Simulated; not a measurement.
Species: Es13+. Configuration: [Xe] 4f14 5d10 5f4 6s1 6p2 7p1 (not the ground configuration). All-electron calculation, scalar-relativistic Kohn-Sham, SCAN, spin-polarised, spherical densities, finite nucleus; open shells are filled with parallel spins first (spin-orbit coupling, left out, can overturn this in heavy ions); meta-GGA in the generalised Kohn-Sham scheme; Fermi nuclear charge, rms radius 5.85 fm (estimated from 0.836 A^(1/3) + 0.57 fm). Program: a radial shooting solver on a logarithmic mesh with Libxc functionals.

Radial electron density D(r) = 4 pi r^2 rho(r):

r (bohr),D(r) (e/bohr),spin D(r)
0.00169,59.17,0.0185
0.001967,69.06,0.0212
0.00229,79.85,0.0241
0.002645,90.70,0.0268
0.003079,102.5,0.0295
0.003585,114.2,0.0318
0.004173,125.1,0.0337
0.004819,134.2,0.0348
0.00561,141.5,0.0354
0.006531,145.8,0.0355
0.007604,146.8,0.0358
0.008781,144.5,0.0372
0.01022,139.5,0.0415
0.0119,133.4,0.0512
0.01385,128.6,0.0677
0.01613,127.8,0.0930
0.01863,132.9,0.124
0.02169,145.4,0.159
0.02525,163.5,0.187
0.02939,182.7,0.193
0.03394,195.8,0.168
0.03951,198.8,0.110
0.046,189.3,0.0380
0.05355,172.7,0.000419
0.06185,160.0,0.0467
0.072,159.6,0.209
0.08382,173.5,0.456
0.09758,190.3,0.694
0.1127,193.2,0.848
0.1312,174.3,0.990
0.1527,143.8,1.30
0.1778,124.4,1.84
0.2053,127.2,2.30
0.239,141.2,2.21
0.2783,142.1,1.30
0.324,118.5,0.267
0.3771,83.66,0.263
0.4356,59.75,1.50
0.5071,50.47,3.28
0.5903,48.68,4.58
0.6872,43.51,5.38
0.7936,33.64,6.23
0.9239,22.51,7.33
1.076,13.93,7.47
1.252,7.978,5.91
1.446,4.179,3.65
1.684,1.952,1.86
1.96,1.173,1.16
2.282,0.8857,0.885
2.635,0.5500,0.550
3.068,0.2126,0.213
3.571,0.04815,0.0482
4.157,0.006080,0.00608
4.801,0.0004725,0.000472

D(r) has 4 maxima, at r = 0.00736, 0.0380, 0.107, 0.261 bohr, and minima at 0.0154, 0.0670, 0.187 bohr, inside which lie 1.82, 10.73, 30.15 electrons.

Cost: the calculation behind this took 0.32 s (wall time) on one thread (processor not recorded).
